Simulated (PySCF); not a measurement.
NMR parameters of B(NMe3)H3

B(NMe3)H3, C3H12BN.

Bonds: B1-N2, N2-C3, N2-C4, N2-C5. B1 carries H15, H16, H17; C3 carries H6, H7, H8; C4 carries H9, H10, H11; C5 carries H12, H13, H14.

GIAO calculations in PySCF 2.14 on the PBE0-D3(BJ)/def2-SVP structure: isolated species, non-relativistic, equivalent atoms averaged; basis pcSseg-1.

(1) Give the isotropic shieldings (ppm) with KT2, PBE0.

(2) And the chemical shifts, against references computed in the same way?

(3) Which part of the shielding of N2 depends on the functional?

(4) What couplings does B3LYP/pcJ-1 (spin–dipole term only in couplings to heteroatoms) give?

## Answers

(1) 
```tsv
atoms	environment	KT2	PBE0
N2	nitrogen bonded to 3 C, B	201.4	209.6
C3/C4/C5	carbon bonded to N, 3 H	128.1	130.3
B1	boron bonded to N, 3 H	110.7	112.0
H6/H7/H8/H9/H10/H11/H12/H13/H14	hydrogen on a carbon bonded to N	28.67	28.85
H15/H16/H17	hydrogen on a boron bonded to N	28.85	29.10
HOMO–LUMO gap (eV)	–	6.25	8.49
```

(2) 
```csv
atoms,"nucleus, reference",KT2,PBE0
N2,"¹⁵N, NH3",62.9,56.1
C3/C4/C5,"¹³C, TMS",55.2,54.1
B1,"¹¹B, BF3·OEt2",-10.8,-11.2
H6/H7/H8/H9/H10/H11/H12/H13/H14,"¹H, TMS",2.51,2.41
H15/H16/H17,"¹H, TMS",2.33,2.17
```

(3) Diamagnetic: KT2 319, PBE0 319 ppm; paramagnetic: KT2 -117, PBE0 -110 ppm. The diamagnetic part, set mainly by inner electrons, hardly moves; the paramagnetic part goes with low-lying magnetically allowed excitations and carries the spread.

(4) ¹J(C3,H6) = 145.7, ¹J(B1,H15) = 111.4, ¹J(N2,C3) = -6.2, ¹J(B1,N2) = -4.2, ²J(H6,H7) = -12.4, ²J(H15,H16) = -8.8, ³J(C3,H15) = 5.0, ³J(C3,H9) = 4.6, ³J(B1,H6) = 2.1 Hz (averaged over equivalent pairs; isotopes ¹³C, ¹H, ¹¹B, ¹⁵N).

Experimental scales use liquid or dissolved standards, which lie at an offset from isolated NH3 (liquid NH3: subtract about 20 ppm).

Wall times with 17 atoms in the input: PBE0/pcSseg-1 NMR shielding, 42 s; KT2/pcSseg-1 NMR shielding, 53 s; B3LYP/pcJ-1 indirect spin-spin coupling, 86 s. They ran on one thread of AMD EPYC. Each time covers all that its run computed. The hosts were shared, so the times are rough.
